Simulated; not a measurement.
Input (CCSD(T)/def2-TZVPPD):
A basis named .json is the Basis Set Exchange file of that set.

Input:
```yaml
crystal:
  periodic: [false, false, false]
  atoms:
    - {symbol: O, position_ang: [-1.15161499, -0.07022744, 0.13970715]}
    - {symbol: H, position_ang: [-0.08967288, -0.05079669, -0.00592283]}
    - {symbol: H, position_ang: [-1.49646346, 0.62980952, 0.72351125]}
    - {symbol: H, position_ang: [-1.54047564, -0.93729943, 0.35255106]}
    - {symbol: O, position_ang: [1.31227691, 0.15945957, -0.17069134]}
    - {symbol: H, position_ang: [1.84131658, -0.35557039, -0.82226602]}
basis:
  gaussian:
    orbitals: def2-TZVPPD.json
magnetization: {spin_polarized: false}
correlation: {method: ccsd_t, electrons: outside_noble_gas}
```

Output:

```
Functional definition: HF
integrals: 0.34 GiB planned
855 factors; integrals over basis functions are off by at most 1.2e-3 eV
mean field: 0.35 GiB planned
mean field evaluation 1: about -4133.0997 eV, gradient 4.7e1 eV
mean field evaluation 2: about -4133.0998 eV, gradient 4.7e1 eV
mean field evaluation 4: about -4137.1237 eV, gradient 3.4e0 eV
mean field evaluation 8: about -4137.1544 eV, gradient 3.5e-4 eV
mean field evaluation 16: about -4137.1532 eV, gradient 2.9e-1 eV
mean field -4137.15440008 eV, -152.0376199390 hartree, gradient 2.0e-6 eV, S^2 0.000000; 0 other end points of the search recorded, 0 dependent functions left out
2 core orbitals not correlated
reference -4137.15440008 eV, -152.0376199390 hartree; 8, 8 occupied and 138, 138 virtual orbitals, 855 factors
second order -14.81328968 eV of doubles, -0.00000000 eV of singles
coupled cluster: 0.93 GiB planned
cycle   1  -14.57138456 eV  change    2.4e-1 eV  update   8.6e-2
cycle   2  -14.87191533 eV  change   -3.0e-1 eV  update   2.8e-2
cycle   3  -14.96488220 eV  change   -9.3e-2 eV  update   1.5e-2
cycle   4  -14.96349291 eV  change    1.4e-3 eV  update   4.7e-3
cycle   5  -14.95920723 eV  change    4.3e-3 eV  update   2.7e-3
cycle   6  -14.95947363 eV  change   -2.7e-4 eV  update   1.3e-3
cycle   7  -14.95995420 eV  change   -4.8e-4 eV  update   5.7e-4
cycle   8  -14.95978659 eV  change    1.7e-4 eV  update   2.8e-4
cycle   9  -14.95971607 eV  change    7.1e-5 eV  update   8.9e-5
cycle  10  -14.95982096 eV  change   -1.0e-4 eV  update   4.1e-5
cycle  11  -14.95977884 eV  change    4.2e-5 eV  update   1.8e-5
cycle  12  -14.95977108 eV  change    7.8e-6 eV  update   6.7e-6
perturbative correction -0.51872053 eV, -0.0190626279 hartree
Total energy: -4152.63289169 eV, -152.6064440140 hartree
```

This state (charge 0, singlet) is run at the relaxed geometry of the species with charge 1 and multiplicity 2.
